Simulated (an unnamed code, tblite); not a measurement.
Cost and result up the ladder for WO2(SMe)2 (C₂H₆O₂S₂W) (13 atoms). The state is a singlet with charge 0. Geometry: r2SCAN-D4/def2-SVP.

```xyz
13

W    -0.116    1.267    1.106
O    -0.227    2.395    2.395
O    -0.199    2.018   -0.441
S    -1.932   -0.195    1.264
C    -2.074   -0.787   -0.471
H    -2.186    0.064   -1.156
H    -2.972   -1.418   -0.510
H    -1.203   -1.392   -0.758
S     1.963    0.214    1.276
C     2.187   -0.440   -0.428
H     1.569   -1.336   -0.583
H     3.246   -0.718   -0.519
H     1.943    0.328   -1.175
```

The unnamed code on 2 threads of AMD EPYC 7R13 on a shared host and a share (18 GiB) of an NVIDIA H100 80GB HBM3. Times are rough, summed over both states, and most runs start from the orbitals of an earlier one. PBE0-D4/def2-TZVP serves as the yardstick here, not as an exact answer. The other state is a triplet.

In the def2 sets W takes a core potential; there is no spin–orbit coupling. The xTB rows come from tblite.

xTB has no spin-polarisation term.

| level | functions | wall time |
| --- | --- | --- |
| GFN1-xTB | 55 | – |
| GFN2-xTB | 49 | – |
| r2SCAN-D4/def2-TZVP | 274 | 10 s |
| PBE0-D4/def2-TZVP | 274 | 11 s |
| PBE-D4/def2-TZVP | 274 | 16 s |

Q: Estimate what each level gives for the vertical triplet (eV).

A: 
| level | vertical triplet (eV) | difference from PBE0-D4/def2-TZVP (eV) |
| --- | --- | --- |
| GFN1-xTB | 4.09 | 0.87 |
| GFN2-xTB | 3.14 | -0.08 |
| r2SCAN-D4/def2-TZVP | 3.22 | 0.00 |
| PBE0-D4/def2-TZVP | 3.22 | 0.00 |
| PBE-D4/def2-TZVP | 3.20 | -0.02 |
